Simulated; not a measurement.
Reactions of C$_{2}$H$_{8}$BFSi, SMILES `BC(C)(F)[SiH3]`.

Isolated molecules relaxed with PBE0-D4/def2-TZVP; ΔE leaves out vibrations. CCSD(T)/CBS adds triple-zeta CCSD(T) − MP2 to the extrapolated MP2 energy (def2 sets, frozen cores). This one scheme is used for every species. Functionals use def2-TZVPP. Elements past krypton have def2 core potentials. For Ge, Hf, Se, Sn outer-core shells are correlated without core-valence functions, which leaves a few kJ/mol of doubt a bond. Scalar relativity is left out up to krypton. Each species was taken in one conformer, which may not be the lowest.

| reaction | revPBE-D4 (kJ/mol) | CCSD(T)/def2-SVP (kJ/mol) | PBE0-D4 (kJ/mol) | HF/CBS(def2) (kJ/mol) | CCSD(T)/CBS(def2) (kJ/mol) |
| --- | --- | --- | --- | --- | --- |
| `BC(C)(F)[SiH3]` + `[CH3][GeH2][Cl]` → `B[CH2][GeH2][Cl]` + `CC(F)[SiH3]` | 3 | -10 | -2 | -30 | -9 |
| `BC(C)(F)[SiH3]` + `[CH3][GeH2][SeH]` → `[CH3][GeH2][Se]C` + `BC(F)[SiH3]` | 12 | 26 | 14 | 1 | 11 |
| `BC(C)(F)[SiH3]` + `C[O][Hf]([NH2])([OH])[OH]` → `C[O][Hf]([NH2])([OH])[O][SiH3]` + `BC(C)F` | -98 | -128 | -112 | -181 | -128 |
| `BC(C)(F)[SiH3]` + `N=C(N)O` → `N=C(N)O[SiH3]` + `BC(C)F` | -64 | -83 | -75 | -133 | -90 |
| `BC(C)(F)[SiH3]` + CH₃OH → `CO[SiH3]` + `BC(C)F` | -71 | -92 | -82 | -144 | -96 |
| `BC(C)(F)[SiH3]` + `NC(N)S` → `NC(S)N[SiH3]` + `BC(C)F` | -39 | -61 | -48 | -93 | -58 |
| `BC(C)(F)[SiH3]` + `C=CN[SiH3]` → `BN([SiH3])C=C` + `CC(F)[SiH3]` | -112 | -140 | -117 | -140 | -129 |
| `BC(C)(F)[SiH3]` + `CC=N` → `BN=CC` + `CC(F)[SiH3]` | -112 | -128 | -114 | -126 | -110 |
| `BC(C)(F)[SiH3]` + H₂S → `BS` + `CC(F)[SiH3]` | -84 | -101 | -87 | -110 | -91 |
| `BC(C)(F)[SiH3]` + `[OH][SnH2][F]` → `C[O][SnH2][F]` + `BC(F)[SiH3]` | 64 | 53 | 64 | 37 | 63 |

Largest T1 diagnostic: 0.015, for `BN=CC`.

Wall times of runs on species here (3 to 16 atoms): revPBE-D4/def2-TZVPP single point (24 runs), 0.15 to 6 s each on 2 to 4 threads, plus one NVIDIA H100 GPU for 3 of the runs; PBE0-D4/def2-TZVP vibrational analysis (24 runs), 2.9 s to 11 min each on 2 to 4 threads, plus one NVIDIA H100 GPU for 4 of the runs. They ran on various AMD EPYC, Arm Neoverse and Intel Xeon processors (where recorded). Some hosts and some GPUs were shared, so the times are rough. The program was a development build.
